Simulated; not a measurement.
Isolated molecules relaxed with PBE0-D4/def2-TZVP; ΔE leaves out vibrations. CCSD(T)/CBS is the MP2 limit (def2-TZVPP, def2-QZVPP) plus CCSD(T) − MP2 in def2-TZVPP, frozen cores. Functionals use def2-TZVPP. B3LYP here is the variant with VWN-RPA as its local correlation; programs differ in this. For Ge outer-core shells are correlated without core-valence functions, which leaves a few kJ/mol of doubt a bond. Scalar relativity is left out up to krypton. Each species was taken in one conformer, which may not be the lowest.

Reaction (germylene formation by 1,1-elimination): `B[CH2][GeH2][SiH3]` → `BC[SiH3]` + `[GeH2]`

| level | ΔE (kJ/mol) | difference from CCSD(T)/CBS |
| --- | --- | --- |
| PBE-D4 | 185.5 | 4.6 |
| r2SCAN-D4 | 193.3 | 12.4 |
| PBE0-D4 | 190.8 | 9.9 |
| B3LYP-D4 | 160.4 | -20.5 |
| ωB97X-V | 179.2 | -1.7 |
| ωB97M-V | 166.5 | -14.4 |
| B2PLYP | 164.1 | -16.8 |
| PBE | 175.4 | -5.5 |
| r2SCAN | 190.7 | 9.8 |
| PBE0 | 181.9 | 1.0 |
| B3LYP | 144.1 | -36.8 |
| HF/def2-TZVPP | 127.2 | -53.7 |
| MP2/def2-TZVPP | 199.4 | 18.5 |
| SCS-MP2/def2-TZVPP | 179.5 | -1.4 |
| CCSD/def2-TZVPP | 175.7 | -5.2 |
| CCSD(T)/def2-TZVPP | 184.3 | 3.4 |
| HF/def2-QZVPP | 124.8 | -56.1 |
| MP2/def2-QZVPP | 196.6 | 15.7 |
| SCS-MP2/def2-QZVPP | 177.1 | -3.8 |
| HF/CBS(def2) | 124.4 | -56.5 |
| MP2/CBS(def2) | 196.0 | 15.1 |
| CCSD/CBS(def2) | 172.3 | -8.6 |
| CCSD(T)/CBS | 180.9 | 0 |

Largest T1 diagnostic among the species: 0.012.

In def2-TZVPP, CCSD(T) changes the Hartree–Fock value by +57.1 kJ/mol (the triples alone add +8.6 kJ/mol) and MP2 changes it by +72.3 kJ/mol. The D4 term adds +16.3 kJ/mol with B3LYP and +9.0 kJ/mol with PBE0; it sums over pairs of atoms, weighted by their polarisabilities, and B3LYP, whose exchange is more repulsive, gets the larger term.

CCSD(T)/CBS has its own doubt, a few kJ/mol and more with outer-core shells, so smaller differences from it don't rank the levels.

Wall times of runs on species here (3 to 13 atoms): PBE0-D4/def2-TZVPP single point (3 runs), 0.55 to 4.7 s each on 2 to 4 threads; B3LYP-D4/def2-TZVPP single point (3 runs), 0.7 to 7.5 s each on 2 to 4 threads; B97M-V/def2-TZVPP single point (2 runs), 1.7 to 11 s each on 2 threads; wB97M-V/def2-TZVPP single point (3 runs), 2 to 17 s each on 2 to 4 threads; MP2/def2-QZVPP single point (2 runs), 18 to 39 s each on 2 to 4 threads; PBE0-D4/def2-TZVP vibrational analysis (2 runs), 3 to 96 s each on 2 threads. The processor was Arm Neoverse V1 (where recorded). Some hosts were shared, so the times are rough. The program was a development build.
